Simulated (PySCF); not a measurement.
## Lr⁸⁶⁺: ionisation energy

Lr⁸⁶⁺ [Ne] 3s2 3p5 (2P) → Lr⁸⁷⁺ [Ne] 3s2 3p4 (3P), as a difference of total energies. All numbers are calculated (PySCF 2.14, the spin-free X2C one-electron Hamiltonian (Gaussian nucleus), in an uncontracted even-tempered set (16 s from 33 bohr⁻², ratio 2.5; 13 p from 43 bohr⁻², ratio 2.5; 4 d from 170 bohr⁻², ratio 2.7; 4 f from 250 bohr⁻², ratio 2.7)). Correlated levels: outer shells: 1s2 frozen; virtual orbitals above 40 to 60 times the deepest correlated orbital energy dropped. The calculations carry no spin-orbit coupling.

| method | ionisation energy (eV) |
| --- | --- |
| UHF | 13415.0 |
| MP2 (outer shells) | 13416.4 |
| SCS-MP2 (outer shells) | 13416.4 |
| CCSD (outer shells) | 13416.4 |
| CCSD(T) (outer shells) | 13416.4 |

Spin-orbit coupling is strong in these open shells (close to jj coupling). The scalar numbers leave it out and a first-order estimate fails, so it can dominate the gap to the real levels.

Breit and QED terms and the two-electron picture change are absent.

For comparison: 12890 ± 240 eV (theoretical estimate listed by NIST; NIST Atomic Spectra Database, ionization energies).
